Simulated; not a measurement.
The francium ion Fr+, configuration [Xe] 4f14 5d9 6s2 6p6 6d1 (not the ground configuration).

Calculated with a radial shooting solver on a logarithmic mesh with Libxc functionals: scalar-relativistic Kohn-Sham, exchange-only PBE, spin-unpolarised, spherical densities, finite nucleus; Fermi nuclear charge, rms radius 5.6951 fm.

Energy parts (eV):
| part | energy |
|---|---|
| total | -659622.03 |
| kinetic | 758916.34 |
| electron-nucleus | -1655323.19 |
| Hartree | 248259.34 |
| exchange | -11474.52 |

Orbitals (lengths in bohr, moments of r in powers of bohr):
| orbital | occ. | eigenvalue (eV) | <r^4> |
|---|---|---|---|
| 1s | 2 | -101325.8 | 2.625e-07 |
| 2s | 2 | -18551.43 | 0.00003690 |
| 2p | 6 | -15692.14 | 0.00003194 |
| 3s | 2 | -4587.544 | 0.001310 |
| 3p | 6 | -3781.265 | 0.001506 |
| 3d | 10 | -3019.236 | 0.001158 |
| 4s | 2 | -1120.865 | 0.02746 |
| 4p | 6 | -856.8116 | 0.03736 |
| 4d | 10 | -570.1680 | 0.04831 |
| 4f | 14 | -258.9742 | 0.06389 |
| 5s | 2 | -235.5470 | 0.5517 |
| 5p | 6 | -157.0691 | 0.9189 |
| 5d | 9 | -70.1815 | 2.168 |
| 6s | 2 | -37.6282 | 15.52 |
| 6p | 6 | -20.0455 | 40.42 |
| 6d | 1 | -5.0348 | 584.1 |

The highest occupied level is 6d at -5.035 eV. Summed over all electrons, <r^2> = 78.26 bohr^2, which gives a Langevin (diamagnetic) susceptibility term of -62 x 10^-6 cm^3/mol.

Cost: the run behind this needed 0.16 s of wall time on one thread (processor not recorded).
